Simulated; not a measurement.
Ac67+, 22 electrons, occupied as [Ar] 3d4. All-electron calculation, scalar-relativistic Kohn-Sham, r2SCAN, spin-polarised, spherical densities, finite nucleus; open shells are filled with parallel spins first (spin-orbit coupling, left out, can overturn this in heavy ions); meta-GGA in the generalised Kohn-Sham scheme; Fermi nuclear charge, rms radius 5.6697 fm. Program: a radial shooting solver on a logarithmic mesh with Libxc functionals. Some entries of the table are withheld. Estimate them.

| orbital | occ. | eigenvalue (hartree) | <1/r> (bohr^-1) |
|---|---|---|---|
| 1s up | 1 | -4123.263 | 115.7 |
| 1s down | 1 | -4123.261 | 115.7 |
| 2s up | 1 | -910.7374 | 27.41 |
| 2s down | 1 | -909.4916 | 27.45 |
| 2p up | 3 | -794.7799 | 23.28 |
| 2p down | 3 | -793.7422 | 23.30 |
| 3s up | 1 | -346.3467 | 10.64 |
| 3s down | 1 | -344.9312 | 10.60 |
| 3p up | 3 | -312.9844 | (1) |
| 3p down | 3 | -311.5706 | (2) |
| 3d up | 4 | -286.5380 | (3) |
| 3d down | 0 | -284.6813 | (4) |

Answer. 
(1) 3p up <1/r> (bohr^-1): 9.471
(2) 3p down <1/r> (bohr^-1): 9.435
(3) 3d up <1/r> (bohr^-1): 8.817
(4) 3d down <1/r> (bohr^-1): 8.797

Time and hardware: the run behind this took 0.1 s on one thread (processor not recorded).
